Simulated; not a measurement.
Reaction (substitution at a C–Si bond): `C#CC[SiH2]C` + `OC1(O)BC1` → `COC1(O)BC1` + `C#CC[SiH3]`

Program: an electronic-structure code. Geometries: PBE0-D4/def2-TZVP. ΔE: electronic, gas phase. CCSD(T)/CBS adds triple-zeta CCSD(T) − MP2 to the extrapolated MP2 energy (def2 sets, frozen cores). DFT in def2-TZVPP. B3LYP here is the variant with VWN-RPA as its local correlation; programs differ in this. One conformer a species, not always the lowest.

Problem. Is it downhill or uphill in electronic energy at CCSD(T)/CBS, and by how much? (Estimate.)

Solution. The calculation gave: Uphill: ΔE = +88.6 kJ/mol.

Problem. What do these levels give: B3LYP-D4, ωB97X-V, ωB97M-V, PBE, PBE0, HF/def2-TZVPP, MP2/def2-TZVPP, SCS-MP2/def2-TZVPP, CCSD(T)/def2-TZVPP, MP2/def2-QZVPP, SCS-MP2/def2-QZVPP, MP2/CBS(def2)? (Estimate.)

Solution. The program gave: B3LYP-D4 83.3, ωB97X-V 83.4, ωB97M-V 89.0, PBE 87.7, PBE0 89.5, HF/def2-TZVPP 75.7, MP2/def2-TZVPP 91.1, SCS-MP2/def2-TZVPP 84.1, CCSD(T)/def2-TZVPP 84.9, MP2/def2-QZVPP 93.3, SCS-MP2/def2-QZVPP 86.5, MP2/CBS(def2) 94.9 kJ/mol.

Largest T1 diagnostic among the species: 0.013.

In def2-TZVPP, CCSD(T) changes the Hartree–Fock value by +9.1 kJ/mol (the triples alone add +0.1 kJ/mol) and MP2 changes it by +15.4 kJ/mol.

Wall times of runs on species here (10 to 13 atoms): PBE0-D4/def2-TZVPP single point (4 runs), 2.4 to 3.5 s each; CCSD(T)/def2-TZVPP single point (4 runs), 52 s to 6.8 min each. They ran on 2 to 4 threads of various AMD EPYC and Arm Neoverse processors. The hosts were shared, and the program was a development build.
